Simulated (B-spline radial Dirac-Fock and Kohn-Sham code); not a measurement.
**Scattering functions of At⁵¹⁺**

System: astatine as At⁵¹⁺, [Ar] 3d10 4s2 4p4.

Method: Dirac-Fock orbitals of the configuration average with a finite nucleus. Computed with a B-spline atomic structure program. f₀ is the Fourier transform of the spherical electron density, S the Waller-Hartree incoherent function, and s = sin θ/λ. The electron scattering factor follows from the Mott-Bethe formula f_e = 0.023934 Å⁻¹·(Z − f₀)/s².

```csv
s (Å⁻¹),f₀,S,f_e (Å)
0,34.000,0.000,–
0.05,33.976,0.024,488.482
0.07,33.953,0.048,249.337
0.09,33.923,0.079,150.923
0.11,33.885,0.118,101.106
0.14,33.814,0.190,62.504
0.17,33.727,0.279,42.463
0.22,33.544,0.463,25.445
0.27,33.318,0.690,16.968
0.34,32.931,1.072,10.780
0.43,32.321,1.661,6.819
0.54,31.423,2.499,4.397
0.68,30.085,3.692,2.842
0.86,28.146,5.318,1.840
1.09,25.513,7.373,1.198
1.37,22.390,9.684,0.798
1.73,18.871,12.278,0.529
2.18,15.382,14.989,0.351
2.75,12.027,17.807,0.231
3.46,8.928,20.712,0.152
4.36,6.476,23.662,0.099
5.5,5.043,26.378,0.063
6.93,4.108,28.631,0.040
```

f₀ starts at the number of electrons, 34, and has fallen to half at s ≈ 1.97 Å⁻¹. The sum of ⟨r²⟩ over the electrons is 1.294 bohr². For an ion f_e diverges as s goes to zero, because of the net charge.
